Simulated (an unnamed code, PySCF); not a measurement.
Gas-phase reaction (SMILES): CO[Si](S)(OC)OC [trimethoxy(sulfanyl)silane] + O (H2O) → CO[Si](O)(OC)OC [hydroxy(trimethoxy)silane] + S (H2S); water cleaves one Si-S bond, a model of a ligand-exchange step.

Geometries: B3LYP-D3(BJ)/def2-TZVP minima from the unnamed code, one conformer each, not searched for the lowest. Correlated levels leave the core frozen unless marked. Spin-orbit coupling is left out. Non-relativistic. Basis-set limits of correlation are two-point, X^-3; Hartree-Fock from the larger set. The bracket is a focal-point correction in the basis named. Thermal terms are rigid-rotor harmonic-oscillator values from B3LYP-D3(BJ) frequencies (unnamed code or PySCF) at 298.15 K and 1 atm. 1 Eh = 627.5095 kcal/mol.

```json
[
 {"species": "CO[Si](S)(OC)OC", "E, RI-MP2/CBS(aug-cc-pV(T+d)Z,aug-cc-pV(Q+d)Z)+[CCSD(T)-MP2]/aug-cc-pV(T+d)Z (unnamed code) (Eh)": "-1032.69830", "E, PBE-D3(BJ)/def2-TZVPD (unnamed code + dftd3) (Eh)": "-1033.29850", "H - E (Eh)": "0.15199"},
 {"species": "O (H2O)", "E, RI-MP2/CBS(aug-cc-pV(T+d)Z,aug-cc-pV(Q+d)Z)+[CCSD(T)-MP2]/aug-cc-pV(T+d)Z (unnamed code) (Eh)": "-76.37791", "E, PBE-D3(BJ)/def2-TZVPD (unnamed code + dftd3) (Eh)": "-76.38147", "H - E (Eh)": "0.02495"},
 {"species": "CO[Si](O)(OC)OC", "E, RI-MP2/CBS(aug-cc-pV(T+d)Z,aug-cc-pV(Q+d)Z)+[CCSD(T)-MP2]/aug-cc-pV(T+d)Z (unnamed code) (Eh)": "-710.12530", "E, PBE-D3(BJ)/def2-TZVPD (unnamed code + dftd3) (Eh)": "-710.46451", "H - E (Eh)": "0.15597"},
 {"species": "S (H2S)", "E, RI-MP2/CBS(aug-cc-pV(T+d)Z,aug-cc-pV(Q+d)Z)+[CCSD(T)-MP2]/aug-cc-pV(T+d)Z (unnamed code) (Eh)": "-398.97028", "E, PBE-D3(BJ)/def2-TZVPD (unnamed code + dftd3) (Eh)": "-399.22909", "H - E (Eh)": "0.01881"}
]
```

Q: Work out ΔE and ΔH at 298.15 K at the first level, then ΔH at the second.

A: 
1. ΔE = [(-710.12530) + (-398.97028)] - [(-1032.69830) + (-76.37791)] = -0.01937 Eh = -12.2 kcal/mol at RI-MP2/CBS(aug-cc-pV(T+d)Z,aug-cc-pV(Q+d)Z)+[CCSD(T)-MP2]/aug-cc-pV(T+d)Z.
2. The terms H - E add up to -0.00216 Eh, so ΔH = (-0.01937 + (-0.00216))×627.5095 = -13.5 kcal/mol.
3. At PBE-D3(BJ)/def2-TZVPD the same steps give ΔE = -8.6 and ΔH = -9.9 kcal/mol, a shift of +3.6 from the first level.
4. These values are not checked against measurement here, since the tables used lack a sound gas-phase enthalpy of formation for at least one species.
